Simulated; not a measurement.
Values are calculated unless marked as measured or tabulated.
Species: Cm37+. Configuration: [Kr] 4d10 4f13.

Level of theory: scalar-relativistic Kohn-Sham, BP86, spin-polarised, spherical densities, finite nucleus; open shells are filled with parallel spins first (spin-orbit coupling, left out, can overturn this in heavy ions); Fermi nuclear charge, rms radius 5.8153 fm (a radial shooting solver on a logarithmic mesh with Libxc functionals).

Energy parts (hartree):
| part | energy |
|---|---|
| total | -30503.8368 |
| kinetic | 36613.9454 |
| electron-nucleus | -75038.4295 |
| Hartree | 8384.0215 |
| exchange-correlation | -463.3741 |

Orbitals (lengths in bohr, moments of r in powers of bohr; <r^-3> diverges for s and p1/2):
orbital,occ.,eigenvalue (hartree),<r^-3>,<r^4>
1s down,1,-4776.946,-,1.557e-07
1s up,1,-4776.946,-,1.557e-07
2s up,1,-945.3635,-,0.00002083
2s down,1,-945.3616,-,0.00002082
2p up,3,-782.1008,57120,0.00001979
2p down,3,-782.0990,57120,0.00001979
3s up,1,-275.1798,-,0.0007270
3s down,1,-275.1310,-,0.0007267
3p up,3,-230.2248,14160,0.0008923
3p down,3,-230.1723,14170,0.0008919
3d up,5,-193.8110,1514,0.0006892
3d down,5,-193.7701,1514,0.0006887
4s up,1,-103.1860,-,0.01357
4s down,1,-103.1143,-,0.01358
4p up,3,-88.21957,3971,0.01860
4p down,3,-88.15345,3968,0.01862
4d up,5,-74.17195,398.2,0.02169
4d down,5,-74.10677,397.8,0.02172
4f up,7,-59.89057,93.79,0.01994
4f down,6,-59.81553,93.72,0.01999

The highest occupied level is 4f down at -1627.7 eV. The electron density at the nucleus is 9.634e+06 e/bohr^3 (large components only). Summed over all electrons, <r^2> = 3.927 bohr^2, which gives a Langevin (diamagnetic) susceptibility term of -3.11 x 10^-6 cm^3/mol. The density falls to 0.001 e/bohr^3 at r = 1.02 bohr.

Timing: the run behind this took 0.23 s of wall time on one thread (processor not recorded).
